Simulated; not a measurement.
Species: the uranium ion U37+. Configuration: [Kr] 4d10 4f9 (the NIST ground configuration). All-electron calculation, scalar-relativistic Kohn-Sham, LB94 model potential, spin-polarised, spherical densities, finite nucleus; open shells are filled with parallel spins first (spin-orbit coupling, left out, can overturn this in heavy ions); Fermi nuclear charge, rms radius 5.8571 fm. Program: a radial shooting solver on a logarithmic mesh with Libxc functionals.

Normalised radial functions P(r) = r R(r), r in bohr:

```
   r/bohr * 4p down, o 4f down, + 5s up (the largest magnitude, 2, reaches the edge; | marks zero, & curves that meet)
  0.00134                             &  +
 0.001967                             &   +
 0.002888                             o*  +
 0.004274                             o *  +
 0.006275                             o  * +
 0.009213                             o   +*
  0.01353                             o+     *
  0.01986                          +  o         *
  0.02916                       +     o           *
   0.0428                      +      |o       *
  0.06284                            *+  o
  0.09226               *             |      o +
   0.1355               *             |      +      o
   0.1989                    +        |       *             o
   0.2943                  +          |                        o *
   0.4321                             |            +    o *
   0.6344                             |    *o              +
   0.9314                             *o     +
    1.367                             &
```

4p down: eigenvalue -2303.9 eV, 2 radial nodes at r = 0.0603, 0.178 bohr, <r> = 0.333 bohr, 90 % of the charge inside 0.479 bohr. 4f down: eigenvalue -1616.2 eV, 0 radial nodes, <r> = 0.322 bohr, 90 % of the charge inside 0.487 bohr. 5s up (empty): eigenvalue -1388.2 eV, 4 radial nodes at r = 0.0154, 0.0632, 0.162, 0.359 bohr, <r> = 0.573 bohr, 90 % of the charge inside 0.796 bohr.

Run time: the run behind this took 0.23 s (wall time) on one thread (processor not recorded).
